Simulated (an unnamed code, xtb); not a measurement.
One start, two levels: Bi(CH3)2, start shape: bent 90.

```xyz
9

Bi    -0.4781    -1.0134    -1.0667
C     -0.0815     1.1386    -1.0446
H      0.2472     1.4378    -0.0494
H      0.6979     1.3725    -1.7699
H     -0.9920     1.6791    -1.3038
C      0.0818    -1.1381     1.0452
H     -0.0113    -2.1692     1.3860
H      1.1129    -0.8069     1.1685
H     -0.5770    -0.5003     1.6346
```
Charge 0, spin multiplicity 2.

With GFN2-xTB as run in xtb the first stationary point (first-order saddle, 54i cm⁻¹; Cs, bent, 92°, probably held by the symmetry of the start) lies 3.28 kcal/mol below the start; after following the imaginary mode down by a further 0.16 kcal/mol, the intended bonds are there, in a shape that is bent, 92°; point group C2v.

What does PBE0-D3(BJ)/def2-TZVP with def2 ECPs, unrestricted in the unnamed code give from the same start?

The same connectivity: the first stationary point (first-order saddle, 89i cm⁻¹; Cs, bent, 93°, probably held by the symmetry of the start) lies 1.77 kcal/mol below the start; after following the imaginary mode down by a further 0.47 kcal/mol, the intended bonds are there, in a shape that is bent, 92°; point group C2v.
Bonds (Å): Bi1–C2 2.257, Bi1–C6 2.257, C2–H3 1.090, C2–H4 1.090, C2–H5 1.089, C6–H7 1.089, C6–H8 1.090, C6–H9 1.090; angles (°): C2–Bi1–C6 92.1, Bi1–C2–H3 109.1, Bi1–C2–H4 109.1, Bi1–C2–H5 109.7, H3–C2–H4 109.4, H3–C2–H5 109.7, H4–C2–H5 109.7, Bi1–C6–H7 109.7, Bi1–C6–H8 109.1, Bi1–C6–H9 109.1, H7–C6–H8 109.7, H7–C6–H9 109.7, H8–C6–H9 109.4. Spin–orbit coupling is left out, which matters for heavy atoms.
GFN2-xTB: This xTB method has no spin polarisation; the multiplicity only sets the occupations.
PBE0-D3(BJ): <S²> = 0.75. Bonds are judged by distance (1.2 times the sum of covalent radii, 1.32 for bridging hydrogen, 1.5 where pieces are held stiffly; atoms across a flat four-ring of two O, N, S or halogen bridges, and doubly bridged s-block atoms, are not joined).
